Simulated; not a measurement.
Reactions of C$_{3}$H$_{9}$BO (`CB(C)CO`).

Calculated with an electronic-structure code (gas phase, PBE0-D4/def2-TZVP geometries, no zero-point term in ΔE). CCSD(T)/CBS adds triple-zeta CCSD(T) − MP2 to the extrapolated MP2 energy (def2 sets, frozen cores). This one scheme is used for every species. DFT in def2-TZVPP. B3LYP here is the variant with VWN-RPA as its local correlation; programs differ in this. For Ge outer-core shells are correlated without core-valence functions, which leaves a few kJ/mol of doubt a bond. Scalar relativity is left out up to krypton. One conformer a species, not always the lowest.

```tsv
reaction	B3LYP-D4 (kcal/mol)	PBE-D4 (kcal/mol)	HF/CBS(def2) (kcal/mol)	ωB97M-V (kcal/mol)
`CB(C)CO` + `C[S][Ge][OH]` → `C[O][Ge][S]C` + `CBCO`	23.8	25.1	22.7	26.0
`CB(C)CO` + `C=NC(=N)O` → `CB(O)CO` + `C=NC(C)=N`	-28.2	-26.5	-28.6	-27.9
`CB(C)CO` + H₂O → `OCO` + `CBC`	10.3	11.2	5.7	10.9
`CB(C)CO` + H₂O → `CB(O)CO` + CH₄	-33.5	-31.8	-35.3	-32.9
`CB(C)CO` → `CBCCO`	10.1	10.7	7.6	10.1
`CB(C)CO` + `NCF` → `CNCF` + `CBCO`	18.6	19.2	16.4	19.3
`CB(C)CO` + H₂ → `CB(C)C` + H₂O	-27.6	-26.7	-31.4	-28.0
`CB(C)CO` → `CBOCC`	-27.3	-24.9	-30.7	-26.2
`CB(C)CO` + `F[SiH](S)S` → `CS[SiH](F)S` + `CBCO`	13.5	13.8	13.0	14.5
`CB(C)CO` + `BC` → `BCB(C)C` + CH₃OH	-3.6	-3.8	-3.4	-3.5
```

(1) Give the CCSD(T)/CBS values in the same order. (An estimate is asked.)

Largest T1 diagnostic: 0.015, for `C=NC(=N)O`.

Answers

(1) The program gave: 26.1, -29.3, 12.2, -31.7, 9.4, 19.3, -29.7, -26.9, 14.3, -4.3 kcal/mol.

Wall-clock times of runs on species here (2 to 15 atoms): PBE-D4/def2-TZVPP single point (22 runs), 0.1 to 4.4 s each; PBE0-D4/def2-TZVP vibrational analysis (16 runs), 0.15 s to 5 min each. They ran on 2 to 4 threads of various AMD EPYC, Arm Neoverse and Intel Xeon processors (where recorded). Some hosts were shared with other jobs. The program was a development build.
